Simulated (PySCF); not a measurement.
Species: BMe2(S2COMe), C4H9BOS2.
Bonds: B1–C2, B1–C6, B1–S10, B1–S14, S10–C11, C11–O12, C11–S14, O12–C13. Hydrogens: H3, H4, H5 on C2; H7, H8, H9 on C6; H15, H16, H17 on C13.

NICS = −σ at a ghost point: NICS(0) at the centroid of the ring atoms, NICS(1) 1 Å to either side along the normal of their mean plane, zz for the tensor component along that normal. Level: GIAO KT2/pcSseg-1 (PySCF, non-relativistic, gas phase) on the PBE0-D3(BJ)/def2-SVP geometry, one conformer.

Ring bond lengths (Å): B1–S10 2.019, S10–C11 1.686, C11–S14 1.693, S14–B1 2.035.

Question: What do the NICS probes read (ppm)?

Answer: 
```tsv
ring	type	NICS(0)	NICS(1), two faces	NICS(1)zz, two faces	rms pucker (Å)	centre to ring atoms, mean (Å)
B1–S10–C11–S14	4-membered ring with B and 2 S	-5.4	-2.7 / -2.8	2.2 / 2.1	0.00	1.31
```

Question: What do they say, and how far can they be read as aromaticity?

Answer: 
- B1–S10–C11–S14: mean NICS(1)zz 2.1 ppm, near zero. B1 has four or more neighbours, so the value isn't read as a sign of a π ring current.

Question: How shielded are the nuclei of the rings and their hydrogens (means over atoms taken as equivalent)?

Answer: 
| atoms | environment | σ isotropic (ppm) | principal values of the symmetric part, first atom (ppm) |
| --- | --- | --- | --- |
| B1 | boron bonded to 2 C and 2 S | 100.0 | 68.4, 87.8, 143.8 |
| S10 (×2) | sulfur bonded to B and C | 263.1 | 27.3, 360.3, 390.2 |
| C11 | carbon bonded to O and 2 S | -24.5 | -126.3, -43.2, 95.8 |

Question: How do the values depend on the level or the medium?

Answer: 
| level | NICS(0), B1–S10–C11–S14 | mean NICS(1)zz, B1–S10–C11–S14 |
| --- | --- | --- |
| KT2/pcSseg-1, gas | -5.4 | 2.1 |
| PBE0/pcSseg-1, gas | -5.2 | 1.8 |

The geometry is the same throughout.

Wall times with 17 atoms in the input: PBE0/pcSseg-1 NMR shielding, 1.8 min; KT2/pcSseg-1 NMR shielding, 1.9 min. They ran on one thread of Intel Xeon at 2.5 GHz. The times give a sense of scale, and aren't a controlled comparison. The machines were shared with other jobs.
